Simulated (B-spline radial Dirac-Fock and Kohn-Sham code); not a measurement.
Compton profile of Ds⁷¹⁺

System: darmstadtium as Ds⁷¹⁺, configuration [Kr] 4d3 (predicted ground configuration).

Input of the calculation (task.json; shells as n, l, electrons):

```json
{"items": [{
  "Z": 110,
  "q": 71,
  "cfg": [[1, 0, 2], [2, 0, 2], [2, 1, 6], [3, 0, 2], [3, 1, 6], [3, 2, 10], [4, 0, 2], [4, 1, 6], [4, 2, 3]],
  "A": 282,
  "rrms": 6.0522,
  "do": ["scatter"],
  "s": [0.0, 0.05, 0.1, 0.15, 0.2, 0.25, 0.3, 0.35, 0.4, 0.45, 0.5, 0.6, 0.7, 0.8, 0.9, 1.0, 1.1, 1.2, 1.4, 1.6, 1.8, 2.0, 2.5, 3.0, 3.5, 4.0, 5.0, 6.0],
  "pz": [0, 0.1, 0.14, 0.21, 0.3, 0.43, 0.62, 0.89, 1.3, 1.8, 2.6, 3.8, 5.5, 7.9, 11.0, 16.0, 23.0, 34.0, 49.0, 70.0, 100.0],
  "hv_scatter": [1000, 2000, 5000, 8047.8, 17479.3, 30000, 50000, 1000000]
}]}
```

Launch: `python xray_run.py task.json out`

The computed values come from a radial atomic solver: the impulse approximation on relativistic Hartree-Fock (Dirac-Fock) wave functions, averaged over the configuration. pz is in atomic units of momentum; subshell profiles are per electron, for a selection of subshells; open shells are spread over both j values by their weights.

```
  pz   J total  J 1s1/2   J 4s1/2   J 4p1/2   J 4d5/2
   0     1.135  0.00540    0.0747    0.0471    0.0390
0.89     1.131  0.00540    0.0728    0.0471    0.0390
 1.3     1.126  0.00539    0.0706    0.0471    0.0390
 1.8     1.116  0.00539    0.0672    0.0470    0.0390
 2.6     1.095  0.00539    0.0599    0.0466    0.0390
 3.8     1.048  0.00538    0.0469    0.0450    0.0388
 5.5    0.9530  0.00537    0.0290    0.0400    0.0377
 7.9    0.7888  0.00534    0.0139    0.0280    0.0324
  11    0.6002  0.00529   0.00994    0.0128    0.0200
  16    0.4148  0.00518   0.00777   0.00453   0.00530
  23    0.2530  0.00497   0.00188   0.00377   0.00262
  34    0.1174  0.00453   0.00105  0.000812   0.00158
  49   0.04981  0.00382  0.000368  0.000247  0.000332
  70   0.01962  0.00283  4.57e-05  0.000191  3.62e-05
 100  0.007792  0.00175  3.10e-05  7.37e-05  2.58e-06
```

J(0) = 1.135. The 4p3/2 subshell gives the largest part, 19 %.

Mean momentum ⟨p⟩ by subshell (a.u.): 1s1/2 167, 2s1/2 58.9, 2p1/2 75.2, 2p3/2 51.3, 3s1/2 28.2, 3p1/2 33.3, 3p3/2 26.5, 3d3/2 31.5, 3d5/2 29.8, 4s1/2 16.8, 4p1/2 18.8, 4p3/2 16.3, 4d3/2 18.4, 4d5/2 17.8.
